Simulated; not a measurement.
Consider the redistribution: `C#C[SiH2]C=O` + `O[BH][SnH2][F]` → `O=C[SiH2]BO` + `C#[C][SnH2][F]`.

Program: an electronic-structure code. Geometries: PBE0-D4/def2-TZVP. ΔE: electronic, gas phase. CCSD(T)/CBS adds triple-zeta CCSD(T) − MP2 to the extrapolated MP2 energy (def2 sets, frozen cores). Functionals use def2-TZVPP. Elements past krypton have def2 core potentials. For Sn outer-core shells are correlated without core-valence functions, which leaves a few kJ/mol of doubt a bond. One conformer a species, not always the lowest.

`C#C[SiH2]C=O`:

Cartesian coordinates in Å:
```
C 1.871 -0.523 1.520
C 1.192 -0.137 0.601
Si 0.098 0.414 -0.746
C -1.719 -0.089 -0.330
O -2.614 0.196 -1.083
H 2.478 -0.861 2.329
H 0.151 1.888 -0.884
H 0.479 -0.242 -2.019
H -1.937 -0.646 0.611
```

`O[BH][SnH2][F]`:

Cartesian coordinates in Å:
```
O 1.450 -0.003 1.197
B 0.610 0.914 0.715
Sn -0.856 -0.054 -0.720
F 0.046 -1.777 -0.371
H 1.270 -0.894 0.843
H 0.705 2.054 1.057
H -2.483 -0.364 -0.307
H -0.742 0.122 -2.414
```

`O=C[SiH2]BO`:

Z-matrix (Å, degrees):
```
Si
C 1 1.934
B 1 2.040 2 104.9
H 1 1.491 2 106.3 3 -123.0
H 1 1.491 2 106.3 3 123.0
O 2 1.215 1 120.4 3 0.0
H 2 1.113 1 121.7 3 180.0
O 3 1.340 1 118.0 2 0.0
H 3 1.200 1 124.1 2 180.0
H 8 0.976 3 112.4 1 -0.0
```

`C#[C][SnH2][F]`:

Cartesian coordinates in Å:
```
C 2.029 -0.378 -0.578
C 0.895 -0.140 -0.245
Sn -1.036 0.316 0.342
F -2.061 -1.262 -0.040
H 3.029 -0.598 -0.875
H -1.145 0.526 2.021
H -1.711 1.534 -0.626
```

```csv
level,ΔE (kJ/mol)
B2PLYP,29.8
MP2/def2-QZVPP,29.4
SCS-MP2/def2-QZVPP,27.4
HF/CBS(def2),21.9
```

Q: What does CCSD(T)/CBS give? (Estimate.)

A: Computed: +26.2 kJ/mol. The listed levels differ from it by 3.6, 3.2, 1.2, -4.3 kJ/mol.

Largest T1 diagnostic among the species: 0.017.

From PBE to PBE0 (25 % exact exchange), in def2-TZVPP and without D4, ΔE moves by −4.0 kJ/mol.

CCSD(T)/CBS has its own doubt, a few kJ/mol and more with outer-core shells, so smaller differences from it don't rank the levels.

Wall-clock times of runs on species here (7 to 10 atoms): PBE0-D4/def2-TZVPP single point (4 runs), 2.4 to 4.6 s each on 2 to 4 threads; MP2/def2-QZVPP single point (4 runs), 17 to 34 s each on 2 to 4 threads; PBE0-D4/def2-TZVP relaxation (4 runs), 33 to 68 s each on 2 to 4 threads; CCSD(T)/def2-TZVPP single point (4 runs), 1.7 to 2.9 min each on 2 to 4 threads; PBE0-D4/def2-TZVP vibrational analysis (3 runs), 1.9 to 3.2 min each on 2 threads. They ran on AMD EPYC 7B13 or Arm Neoverse V1 (where recorded). Some hosts were shared with other jobs. The program was a development build.
